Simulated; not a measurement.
All-electron atom: Mo+ in [Kr] 4d5. All-electron calculation, scalar-relativistic Kohn-Sham, OLYP, spin-polarised, spherical densities, point nucleus; open shells are filled with parallel spins first (spin-orbit coupling, left out, can overturn this in heavy ions). Program: a radial shooting solver on a logarithmic mesh with Libxc functionals.

X-ray form factor f0, the Fourier transform of the density (f0(0) = 41):

| sin(theta)/lambda (1/angstrom) | f0 (electrons) |
|---|---|
| 0.05 | 40.321 |
| 0.1 | 38.503 |
| 0.15 | 36.031 |
| 0.2 | 33.359 |
| 0.25 | 30.782 |
| 0.3 | 28.444 |
| 0.4 | 24.627 |
| 0.5 | 21.790 |
| 0.6 | 19.588 |
| 0.8 | 16.034 |
| 1 | 12.973 |
| 1.25 | 9.904 |
| 1.5 | 7.837 |
| 2 | 5.806 |

The run behind this took 0.19 s of wall time on one thread (processor not recorded).
